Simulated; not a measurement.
The numbers below are computed, except where a source is named.
Ra I, 88 electrons, occupied as [Xe] 4f14 5d10 6s1.5 6p6 7s2 6d0.5 (fractional occupations, a model configuration).

Code: a radial shooting solver on a logarithmic mesh with Libxc functionals. Model: scalar-relativistic Kohn-Sham, PBEsol, spin-polarised, spherical densities, point nucleus; open shells are filled with parallel spins first (spin-orbit coupling, left out, can overturn this in heavy ions).

Energy parts (eV):
| part | energy |
|---|---|
| total | -679396.98 |
| kinetic | 786033.62 |
| electron-nucleus | -1709354.29 |
| Hartree | 255621.11 |
| exchange-correlation | -11697.42 |

Orbitals (lengths in bohr, moments of r in powers of bohr; <r^-3> diverges for s and p1/2; r(max) is where P^2 peaks; r(90%) holds 90 % of the orbital's charge):
| orbital | occ. | eigenvalue (eV) | r(90%) | <r> | r(max) | <r^-3> |
|---|---|---|---|---|---|---|
| 1s up | 1 | -104212.4 | 0.0268 | 0.01455 | 0.008774 | - |
| 1s down | 1 | -104212.4 | 0.0268 | 0.01455 | 0.008774 | - |
| 2s up | 1 | -19154.13 | 0.0954 | 0.06117 | 0.05163 | - |
| 2s down | 1 | -19154.11 | 0.0954 | 0.06117 | 0.05163 | - |
| 2p up | 3 | -16133.31 | 0.0922 | 0.05640 | 0.04364 | 39420 |
| 2p down | 3 | -16133.29 | 0.0922 | 0.05640 | 0.04364 | 39420 |
| 3s up | 1 | -4752.999 | 0.232 | 0.1578 | 0.1459 | - |
| 3s down | 1 | -4752.980 | 0.232 | 0.1578 | 0.1459 | - |
| 3p up | 3 | -3904.841 | 0.241 | 0.1611 | 0.1476 | 9397 |
| 3p down | 3 | -3904.822 | 0.241 | 0.1611 | 0.1476 | 9397 |
| 3d up | 5 | -3120.091 | 0.226 | 0.1463 | 0.1204 | 1084 |
| 3d down | 5 | -3120.071 | 0.226 | 0.1463 | 0.1204 | 1084 |
| 4s up | 1 | -1167.638 | 0.492 | 0.3439 | 0.3258 | - |
| 4s down | 1 | -1167.608 | 0.492 | 0.3439 | 0.3258 | - |
| 4p up | 3 | -890.2470 | 0.533 | 0.3688 | 0.3464 | 2409 |
| 4p down | 3 | -890.2137 | 0.533 | 0.3688 | 0.3464 | 2409 |
| 4d up | 5 | -594.6550 | 0.570 | 0.3843 | 0.3503 | 250.5 |
| 4d down | 5 | -594.6173 | 0.570 | 0.3843 | 0.3503 | 250.5 |
| 4f up | 7 | -275.0920 | 0.606 | 0.3877 | 0.3079 | 54.33 |
| 4f down | 7 | -275.0525 | 0.605 | 0.3877 | 0.3078 | 54.33 |
| 5s up | 1 | -244.9508 | 1.03 | 0.7312 | 0.6882 | - |
| 5s down | 1 | -244.8746 | 1.03 | 0.7311 | 0.6883 | - |
| 5p up | 3 | -162.0531 | 1.18 | 0.8254 | 0.7651 | 528.6 |
| 5p down | 3 | -161.9604 | 1.18 | 0.8251 | 0.7651 | 528.9 |
| 5d up | 5 | -71.6172 | 1.46 | 0.9947 | 0.8812 | 42.46 |
| 5d down | 5 | -71.4476 | 1.46 | 0.9935 | 0.8808 | 42.57 |
| 6s up | 1 | -36.9931 | 2.37 | 1.661 | 1.511 | - |
| 6s down | 0.5 | -36.5337 | 2.37 | 1.661 | 1.510 | - |
| 6p up | 3 | -18.1852 | 2.99 | 2.063 | 1.817 | 78.18 |
| 6p down | 3 | -17.7443 | 3.00 | 2.067 | 1.819 | 77.79 |
| 7s up | 1 | -3.7450 | 6.55 | 4.509 | 3.924 | - |
| 7s down | 1 | -3.5186 | 6.65 | 4.564 | 3.956 | - |
| 6d up | 0.5 | -1.9701 | 6.04 | 3.827 | 2.845 | 2.348 |
| 6d down | 0 | -1.6922 | 6.24 | 3.924 | 2.870 | 2.223 |
| 7p up | 0 | -1.1591 | 9.63 | 6.469 | 5.417 | 6.075 |
| 7p down | 0 | -1.0228 | 9.90 | 6.630 | 5.509 | 5.662 |

The highest occupied level is 6d up at -1.970 eV. Summed over all electrons, <r^2> = 111.6 bohr^2, which gives a Langevin (diamagnetic) susceptibility term of -88.4 x 10^-6 cm^3/mol.

Timing: the run behind this needed 0.4 s on one thread (processor not recorded).
